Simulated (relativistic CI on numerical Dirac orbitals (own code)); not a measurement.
**Inner-shell lines of Pa LVIII**

These numbers are calculated, not measured: Dirac-Coulomb-Breit CI, separate exchange-only KLI orbitals for each configuration, a model potential for QED, valence Slater integrals scaled by 0.85 (own radial code, finite nucleus).

CI space (outside the closed core [Ar]): 3d¹⁰4s²4p⁴, 3d⁹4s²4p⁵, 3d⁹4s²4p⁴4f, 3d⁹4s²4p⁴5p, 3d¹⁰4s4p⁵, 3d⁹4s4p⁵4f, 3d⁹4s4p⁵5p. Levels of other configurations are missing.

The table holds the strongest lines. The upper levels have an inner-shell vacancy. Auger decay, open to those above the ionisation limit, is not computed, and radiative decays to configurations outside the model are missing too. Absolute energies can be off by a few tenths of a per cent, and at this charge the scaling can make term splittings too narrow, so close lines can change order. LS names give the leading component, which can be well under half, for lower levels too. Brackets number the levels in order of energy.

```
  λ (Å)                   Upper               Lower   A (s⁻¹)  gA (s⁻¹)
3.54368   3d⁹4s²4p⁴4f ³D°3 [82]  3d¹⁰4s²4p⁴ ³P2 [1]  6.00e+14  4.20e+15
3.54251    3d⁹4s4p⁵4f ³D3 [336]  3d¹⁰4s4p⁵ ³P°2 [5]  5.88e+14  4.12e+15
3.54216   3d⁹4s²4p⁴4f ³P°2 [83]  3d¹⁰4s²4p⁴ ³P2 [1]  6.07e+14  3.04e+15
3.54189  3d⁹4s²4p⁴4f ³D°2 [212]  3d¹⁰4s²4p⁴ ³P1 [3]  6.05e+14  3.02e+15
3.54183    3d⁹4s4p⁵4f ¹D2 [363]  3d¹⁰4s4p⁵ ¹P°1 [6]  6.19e+14  3.10e+15
3.54158  3d⁹4s²4p⁴4f ¹F°3 [215]  3d¹⁰4s²4p⁴ ¹D2 [4]  6.06e+14  4.24e+15
 3.5393  3d⁹4s²4p⁴4f ¹D°2 [217]  3d¹⁰4s²4p⁴ ¹D2 [4]  6.10e+14  3.05e+15
3.53929    3d⁹4s4p⁵4f ³D2 [497]  3d¹⁰4s4p⁵ ³P°1 [9]  6.22e+14  3.11e+15
3.39369  3d⁹4s²4p⁴4f ³D°3 [117]  3d¹⁰4s²4p⁴ ³P2 [1]  4.69e+14  3.28e+15
3.39339  3d⁹4s²4p⁴4f ³S°1 [119]  3d¹⁰4s²4p⁴ ³P2 [1]  7.97e+14  2.39e+15
3.39181  3d⁹4s²4p⁴4f ¹F°3 [353]  3d¹⁰4s²4p⁴ ¹D2 [4]  3.50e+14  2.45e+15
3.39089    3d⁹4s4p⁵4f ³D3 [414]  3d¹⁰4s4p⁵ ³P°2 [5]  5.52e+14  3.86e+15
3.38996    3d⁹4s4p⁵4f ¹D2 [436]  3d¹⁰4s4p⁵ ¹P°1 [6]  6.28e+14  3.14e+15
3.38994  3d⁹4s²4p⁴4f ¹F°3 [355]  3d¹⁰4s²4p⁴ ¹D2 [4]  3.76e+14  2.63e+15
3.38986    3d⁹4s4p⁵4f ³P2 [417]  3d¹⁰4s4p⁵ ³P°2 [5]  5.44e+14  2.72e+15
3.38983  3d⁹4s²4p⁴4f ³D°3 [124]  3d¹⁰4s²4p⁴ ³P2 [1]  3.52e+14  2.46e+15
3.38928    3d⁹4s4p⁵4f ¹P1 [438]  3d¹⁰4s4p⁵ ¹P°1 [6]  8.20e+14  2.46e+15
3.38863  3d⁹4s²4p⁴4f ³D°2 [345]  3d¹⁰4s²4p⁴ ³P1 [3]  4.71e+14  2.35e+15
3.38671  3d⁹4s²4p⁴4f ³D°1 [490]  3d¹⁰4s²4p⁴ ³P0 [7]  8.74e+14  2.62e+15
3.38649  3d⁹4s²4p⁴4f ¹D°2 [362]  3d¹⁰4s²4p⁴ ¹D2 [4]  5.03e+14  2.51e+15
```

Run time: the run behind this needed 1.4 s of wall time on one thread (processor not recorded).
